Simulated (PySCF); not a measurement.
Compound: CH₇B₂PS.
Numbering: `[BH2:1][S:2][B:3]([CH3:4])[PH2:5]` (hydrogens: H6, H7 on B1; H8, H9, H10 on C4; H11, H12 on P5)

Method: PBE0-D3(BJ)/def2-SVP geometry optimisation, gas phase (PySCF 2.14.0); density fitting, grid level 1; the optimiser is geomeTRIC in internal coordinates, started from a GFN2-xTB structure with every atom displaced at random (about 0.01 Å).

Step 0: E = -22610.2064 eV
```
atom  x, y, z in Å  |  force x, y, z in eV/Å
B1      2.4516   -0.2068    0.5626   -1.788   0.843  -0.011
S2      1.1670   -1.1314   -0.2386   -0.017  -0.421  -0.188
B3     -0.4334   -0.2726    0.0142    0.751   0.297   0.165
C4     -1.6820   -1.1334   -0.1814   -1.524   0.286   0.730
P5     -0.5612    1.5072    0.6482    0.270  -0.627   1.403
H6      3.5139   -0.5958    0.5079    1.882  -0.808  -0.101
H7      2.1725    0.8036    1.1261   -0.006   0.312   0.250
H8     -2.5715   -0.5548   -0.4896    0.113  -0.002   0.039
H9     -1.5731   -1.9431   -0.8670    0.299  -0.970  -0.819
H10    -1.9799   -1.6077    0.7840    0.251   0.187  -0.162
H11     0.3263    2.1314   -0.1845    0.994   0.572  -0.685
H12    -1.6668    1.8728   -0.0675   -1.224   0.331  -0.620
```

Step 1: E = -22610.4113 eV
```
atom  x, y, z in Å  |  force x, y, z in eV/Å
B1      2.4212   -0.1698    0.5494    0.386  -0.170   0.069
S2      1.1595   -1.1568   -0.2326   -0.059  -0.023  -0.040
B3     -0.4356   -0.2770    0.0052   -0.199  -0.113  -0.049
C4     -1.7301   -1.1525   -0.1912    0.274  -0.014  -0.161
P5     -0.5540    1.5101    0.6706   -0.009   0.216  -0.372
H6      3.5537   -0.6135    0.5106   -0.261   0.104  -0.024
H7      2.1695    0.8475    1.1362   -0.032   0.087   0.002
H8     -2.6230   -0.5822   -0.4727   -0.085   0.073  -0.009
H9     -1.5942   -1.9894   -0.9003    0.027   0.129   0.087
H10    -1.9362   -1.6155    0.7880   -0.061  -0.070   0.136
H11     0.4330    2.1516   -0.1515   -0.219  -0.130   0.192
H12    -1.7004    1.9171   -0.0973    0.237  -0.089   0.170
```

Question: Estimate the geometry and energy of step 2. (The exact step hangs on the optimiser's Hessian estimate; all steps are aligned on step 1, rigid shifts and turns removed.)

Answer: E = -22610.4211 eV, largest force 0.138 eV/Å
```
atom  x, y, z in Å  |  force x, y, z in eV/Å
B1      2.4282   -0.1783    0.5584    0.111   0.033  -0.074
S2      1.1543   -1.1649   -0.2129   -0.010  -0.007   0.027
B3     -0.4409   -0.2793    0.0119   -0.038  -0.012   0.009
C4     -1.7286   -1.1504   -0.1931    0.023   0.002   0.005
P5     -0.5620    1.5095    0.6709    0.006   0.015  -0.083
H6      3.5513   -0.6181    0.5039   -0.070  -0.006   0.026
H7      2.1875    0.8670    1.1062   -0.021  -0.016   0.021
H8     -2.6199   -0.5762   -0.4844    0.000  -0.002   0.012
H9     -1.5794   -1.9804   -0.9013    0.004   0.012   0.006
H10    -1.9503   -1.6184    0.7861   -0.013   0.003  -0.020
H11     0.4192    2.1487   -0.1365   -0.021  -0.012   0.036
H12    -1.6960    1.9102   -0.0948    0.028  -0.010   0.036
```

The energy changes by -0.0097 eV. The first-order estimate −F·Δx gives -0.0183 eV and the mean of the old and new forces, exact on a quadratic surface, -0.0095 eV. The step makes an angle of 71° with the force vector and moves no atom by more than 0.040 Å.

What follows is the cost of the whole optimisation. The run took 18 s of wall time on Intel Xeon 6975P-C, one thread, no GPU, shared host with 128 logical CPUs at a one-minute load of 42, and the process peaked at 0.48 GiB of memory.
